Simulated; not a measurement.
Effect of the nuclear size on neutral livermorium, [Rn] 5f14 6d10 7s2 7p4. Calculated with a radial shooting solver on a logarithmic mesh with Libxc functionals: Dirac Kohn-Sham, LDA (Slater exchange, Perdew-Wang correlation), spin-unpolarised, spherical densities, finite nucleus; open shells fill j = l - 1/2 first; Fermi nuclear charge, rms radius 6.12 fm. The rms radius is varied about that value; shifts are against it.

[
 {"rms radius (fm)": "5.4185", "total energy shift (eV)": "-883", "density at nucleus (e/bohr^3)": "5.695e+07", "1s1/2 shift (meV)": "-307000", "2s1/2 shift (meV)": "-68900", "6s1/2 shift (meV)": "-381", "6p1/2 shift (meV)": "-63.9", "7s1/2 shift (meV)": "-56.6", "7p1/2 shift (meV)": "-4.44", "7p3/2 shift (meV)": "2.96"},
 {"rms radius (fm)": "5.8716", "total energy shift (eV)": "-315", "density at nucleus (e/bohr^3)": "5.247e+07", "1s1/2 shift (meV)": "-109000", "2s1/2 shift (meV)": "-24500", "6s1/2 shift (meV)": "-136", "6p1/2 shift (meV)": "-22.8", "7s1/2 shift (meV)": "-20.1", "7p1/2 shift (meV)": "-1.59", "7p3/2 shift (meV)": "1.06"},
 {"rms radius (fm)": "6.1226", "total energy shift (eV)": "0", "density at nucleus (e/bohr^3)": "5.027e+07", "1s1/2 shift (meV)": "0.000", "2s1/2 shift (meV)": "0.000", "6s1/2 shift (meV)": "0.000", "6p1/2 shift (meV)": "0.000", "7s1/2 shift (meV)": "0.000", "7p1/2 shift (meV)": "0.000", "7p3/2 shift (meV)": "0.000"},
 {"rms radius (fm)": "6.4716", "total energy shift (eV)": "437", "density at nucleus (e/bohr^3)": "4.75e+07", "1s1/2 shift (meV)": "152000", "2s1/2 shift (meV)": "34000", "6s1/2 shift (meV)": "188", "6p1/2 shift (meV)": "31.8", "7s1/2 shift (meV)": "27.9", "7p1/2 shift (meV)": "2.21", "7p3/2 shift (meV)": "-1.47"},
 {"rms radius (fm)": "7.2063", "total energy shift (eV)": "1360", "density at nucleus (e/bohr^3)": "4.255e+07", "1s1/2 shift (meV)": "472000", "2s1/2 shift (meV)": "105000", "6s1/2 shift (meV)": "582", "6p1/2 shift (meV)": "99.0", "7s1/2 shift (meV)": "86.4", "7p1/2 shift (meV)": "6.90", "7p3/2 shift (meV)": "-4.58"}
]

Slopes of the eigenvalues against <r^2> in GHz/fm^2, as finite differences over the two radii next to the reference (eigenvalue slopes, not the field-shift constants of lines): 1s1/2 8540000, 2s1/2 1910000, 6s1/2 10600, 6p1/2 1780, 7s1/2 1570, 7p1/2 124, 7p3/2 -82.6.

Cost: 5 timed runs behind this took 0.31 s of wall time each, on one thread of Arm Neoverse N1. The hosts were shared, so the times are rough.
